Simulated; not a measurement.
In(Me)(SH)2 (CH5InS2), SMILES [CH3][In]([SH])[SH]. Atoms are numbered in the order given.

```xyz
9

In     0.2958    -0.0804     0.0147
C      2.3967    -0.6225    -0.0337
H      2.5107    -1.6594     0.3137
H      2.9605     0.0463     0.6322
H      2.7760    -0.5315    -1.0605
S     -1.0859    -0.0168     2.0176
H     -0.0775    -0.3997     2.8366
S     -0.9423     0.5378    -1.9819
H     -2.1000     0.7388    -1.3098
```

The structure is a stationary point at B3LYP-D3(BJ)/def2-SVP. The structure was generated by enumeration; whether it is a known compound was not checked. The def2 effective core potentials stand for the cores of In; spin–orbit coupling is left out. One conformer was computed; it need not be the lowest.

Two levels are set side by side: PBE-D3(BJ)/def2-SVP and B3LYP-D3(BJ)/def2-SVP. Each level has its own optimised geometry; the coordinates shown are those of the second. Differences are taken from unrounded values.

| quantity | B3LYP-D3(BJ) | PBE-D3(BJ) | PBE-D3(BJ) minus B3LYP-D3(BJ) |
|---|---|---|---|
| mean bond length (Å) | 1.630 | 1.636 | 0.006 |
| bond In1–C2 (Å) | 2.170 | 2.170 | 0.000 |
| bond In1–S6 (Å) | 2.434 | 2.437 | 0.003 |
| bond In1–S8 (Å) | 2.429 | 2.432 | 0.002 |
| bond C2–H3 (Å) | 1.099 | 1.107 | 0.007 |
| bond C2–H4 (Å) | 1.099 | 1.107 | 0.007 |
| bond C2–H5 (Å) | 1.098 | 1.106 | 0.007 |
| bond S6–H7 (Å) | 1.354 | 1.364 | 0.009 |
| bond S8–H9 (Å) | 1.354 | 1.363 | 0.009 |

Exact exchange shortens and stiffens bonds; PBE has none. Differences between two approximate levels are no errors against the true value.
